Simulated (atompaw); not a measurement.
Pseudopotential generation for N: PAW (atompaw), PBEsol, scalar-relativistic.

nitrogen, PAW, made with atompaw 4.2.0.5 (PBEsol, scalar-relativistic). Core none, reference 1s2 2s2 2p3. Waves: 1s (bound): rc 0.40 bohr; 2s (bound): rc 1.90 bohr; 2p (bound): rc 1.90 bohr; 2p channel at 2.55 Ry: rc 1.90 bohr; 3d channel at -0.1 Ry: rc 1.90 bohr. Local part: ultrasoft scheme with l = 3 at 0 Ry, radius 1.55 bohr. Core correction: none. Augmentation charge: besselshape compensation charge, radius 1.45 bohr; PAW radius 1.90 bohr; waves and projectors: custom polynom gramschmidtortho.

Calculated quality:

```
Cutoffs needed                                           : over 300 Ry and over 300 Ry (the cutoffs (Ry, on a coarse ladder) from which the occupation-weighted sum of valence levels, in a spherical-Bessel basis at the reference potential, stays within 10 and 1 mRy of its value at 400 Ry)
Ghost test                                               : no extra level below or beside the all-electron valence levels (s, p, d, f tested) (spherical-Bessel basis up to 400 Ry, 20 bohr box)
Lowest eigenvalue of the overlap operator                : 0.65 (s channel)
Overlap eigenvalues printed by atompaw (projector basis) : 0.915, 2.42, 14.6, 15.1, 46.6
Share of each valence orbital outside the PAW sphere     : 1s 0 %, 2s 15 %, 2p 25 %
```

Generation and tests took about 1.3 s on one core of a shared server CPU.
